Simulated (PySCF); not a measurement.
1,1-difluoropropan-2-one (C3H4F2O), SMILES CC(=O)C(F)F. Heavy atoms are numbered as in [CH3:1][C:2](=[O:3])[CH:4]([F:5])[F:6]. Hydrogens are named by the atom that carries them.

The structure is a stationary point at B3LYP-D3(BJ)/def2-SVP. One conformer was computed; it need not be the lowest.

Computed with PBE/def2-TZVP in PySCF.

ESP charges are fitted to the potential on shells at 1.4 to 2.0 van der Waals radii. Atomic charges (e), one atom of each kind:

| atom | Mulliken | meta-Löwdin | ESP fit | IAO | Löwdin |
|---|---|---|---|---|---|
| C1 (CH3) | -0.38 | -0.40 | -0.49 | -0.49 | -0.27 |
| C2 | 0.14 | 0.35 | 0.55 | 0.35 | -0.36 |
| O3 | -0.21 | -0.36 | -0.44 | -0.36 | 0.18 |
| C4 (CH) | 0.25 | 0.39 | 0.12 | 0.38 | -0.46 |
| F5 | -0.16 | -0.27 | -0.16 | -0.28 | 0.17 |
| H on C1 | 0.14 | 0.14 | 0.16 | 0.17 | 0.14 |
| H on C4 | 0.08 | 0.13 | 0.11 | 0.16 | 0.13 |

### Question
Give the Mayer and Wiberg (Löwdin basis) orders of the bonds. (The exact figures need the calculation; the answer reports its results.)

### Answer

```tsv
bond	Mayer	Wiberg
C1–C2	1.00	1.28
C2–O3	2.16	2.69
C2–C4	0.90	1.10
C4–F5	1.10	1.75
C4–F6	1.10	1.75
```
